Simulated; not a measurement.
CH5BClN, SMILES `NCBCl`. Charge 0, multiplicity 1.

```xyz
9

N     0.709    0.954   -0.638
C    -0.124    0.366    0.385
B    -0.767   -1.011    0.085
Cl   -0.272   -1.976   -1.286
H     1.273    0.256   -1.103
H     1.324    1.664   -0.266
H     0.386    0.181    1.356
H    -0.942    1.050    0.654
H    -1.586   -1.484    0.812
```

(1) List the harmonic frequencies (cm⁻¹, unscaled) at PBE0-D4/def2-TZVP. (Best estimate.)

(2) Is this a minimum?

(3) Give the ideal-gas thermochemistry at 298.15 K and 1 bar (rigid rotor, harmonic oscillator; point group C1, symmetry number 1).

Results:

(1) The calculation gave: 141, 185, 253, 490, 577, 738, 796, 883, 912, 1093, 1166, 1181, 1242, 1377, 1449, 1659, 2653, 2883, 3019, 3546, 3631.

(2) Yes, all 21 modes are real.

(3) Zero-point energy 178.7 kJ/mol; H(298) − E = 195.2 kJ/mol; entropy 306.6 J/(mol·K), of which translation 163.1, rotation 106.0, vibration 37.5; G(298) − E = 103.8 kJ/mol.

Wall-clock times of runs on this molecule (9 atoms): PBE0-D4/def2-TZVP relaxation, 25 s; PBE0-D4/def2-TZVP vibrational analysis, 1.7 min. They ran on 2 threads of Arm Neoverse V2. The hosts were shared with other jobs. The program was a development build.
